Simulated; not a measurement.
Values are calculated unless marked as measured or tabulated.
All-electron atom: Ra VI in [Hg] 6p3.

Code: a radial shooting solver on a logarithmic mesh with Libxc functionals. Model: scalar-relativistic Kohn-Sham, LDA (Slater exchange, Perdew-Wang correlation), spin-polarised, spherical densities, finite nucleus; open shells are filled with parallel spins first (spin-orbit coupling, left out, can overturn this in heavy ions); Fermi nuclear charge, rms radius 5.7211 fm.

Energy parts (Ry):
part                        energy
total                  -49889.4941
kinetic                 57597.9064
electron-nucleus      -125125.5474
Hartree                 18481.8466
exchange-correlation     -843.6997

Orbitals (lengths in bohr, moments of r in powers of bohr; <r^-3> diverges for s and p1/2; r(max) is where P^2 peaks):
orbital,occ.,eigenvalue (Ry),<r^-3>,r(max),<r^4>
1s up,1,-7650.771,-,0.008793,2.480e-07
1s down,1,-7650.762,-,0.008793,2.480e-07
2s up,1,-1409.437,-,0.05170,0.00003469
2s down,1,-1409.432,-,0.05170,0.00003469
2p up,3,-1189.367,39380,0.04365,0.00003026
2p down,3,-1189.361,39380,0.04365,0.00003026
3s up,1,-352.4730,-,0.1460,0.001230
3s down,1,-352.4672,-,0.1460,0.001230
3p up,3,-290.6177,9384,0.1476,0.001422
3p down,3,-290.6114,9384,0.1476,0.001422
3d up,5,-232.9808,1084,0.1204,0.001093
3d down,5,-232.9749,1084,0.1204,0.001093
4s up,1,-89.26882,-,0.3261,0.02560
4s down,1,-89.25983,-,0.3261,0.02560
4p up,3,-69.01275,2407,0.3465,0.03496
4p down,3,-69.00307,2407,0.3465,0.03495
4d up,5,-47.31624,250.7,0.3503,0.04489
4d down,5,-47.30573,250.7,0.3503,0.04487
4f up,7,-23.84919,54.38,0.3075,0.05749
4f down,7,-23.83814,54.40,0.3075,0.05743
5s up,1,-21.57365,-,0.6879,0.5029
5s down,1,-21.55026,-,0.6880,0.5017
5p up,3,-15.48848,532.5,0.7642,0.8381
5p down,3,-15.46172,533.3,0.7642,0.8316
5d up,5,-8.82369,43.03,0.8800,1.896
5d down,5,-8.77730,43.45,0.8790,1.844
6s up,1,-6.13989,-,1.490,11.26
6s down,1,-5.97744,-,1.479,11.10
6p up,3,-4.60506,98.81,1.745,21.59
6p down,0,-4.42319,99.55,1.736,22.06

The highest occupied level is 6p up at -62.655 eV. The spin density at the nucleus is -27.04 e/bohr^3 (1s -2.82, 2s 0.77, 3s 0.62, 4s -0.09, 5s -0.77, 6s -24.74). For comparison, the ionisation energy in NIST's Atomic Spectra Database is 64 eV (theoretical). In exact Kohn-Sham theory the highest level is minus the ionisation energy, but local and semilocal functionals leave it too shallow, through self-interaction and a potential that decays too fast; potentials with the right tail come closer. The electron density at the nucleus is 4.827e+06 e/bohr^3 (large components only). Summed over all electrons, <r^2> = 40.18 bohr^2, which gives a Langevin (diamagnetic) susceptibility term of -31.8 x 10^-6 cm^3/mol. Spin moment in Bohr magnetons: 3. The density falls to 0.001 e/bohr^3 at r = 3.37 bohr.

The run behind this took 0.36 s on one thread (processor not recorded).
